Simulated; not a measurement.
`CCO[Si](C)(F)Cl` + `N=C=O` → `C[Si](F)(Cl)N=C=O` + `CCO`  (ligand exchange at the Si–O bond)

Calculated with an electronic-structure code (gas phase, PBE0-D4/def2-TZVP geometries, no zero-point term in ΔE). CCSD(T)/CBS is the MP2 limit (def2-TZVPP, def2-QZVPP) plus CCSD(T) − MP2 in def2-TZVPP, frozen cores. This one scheme is used for every species. DFT in def2-TZVPP. One conformer a species, not always the lowest.

| level | ΔE (kJ/mol) |
| --- | --- |
| ωB97M-V | 19.9 |
| MP2/def2-TZVPP | 16.8 |
| SCS-MP2/def2-TZVPP | 16.9 |
| MP2/def2-QZVPP | 16.8 |

Task: What does CCSD(T)/CBS give? (Estimate.)

Result: The calculation gave: +18.8 kJ/mol. The listed levels differ from it by 1.1, -2.0, -1.9, -2.0 kJ/mol.

Largest T1 diagnostic among the species: 0.018.

In def2-TZVPP, CCSD(T) changes the Hartree–Fock value by +7.1 kJ/mol (the triples alone add +1.3 kJ/mol) and MP2 changes it by +4.9 kJ/mol. The D4 term adds +4.6 kJ/mol with B3LYP and +2.8 kJ/mol with PBE0; it sums over pairs of atoms, weighted by their polarisabilities, and B3LYP, whose exchange is more repulsive, gets the larger term.

B3LYP here is the variant with VWN-RPA as its local correlation; programs differ in this.

CCSD(T)/CBS has its own doubt, a few kJ/mol and more with outer-core shells, so smaller differences from it don't rank the levels.

Wall times of runs on species here: PBE0-D4/def2-TZVP vibrational analysis (3 runs), 16 s to 2.5 min each. They ran on 2 threads of AMD EPYC 7R13 (where recorded), plus one NVIDIA H100 GPU for one of the runs. Some shared hosts and GPUs; development build.
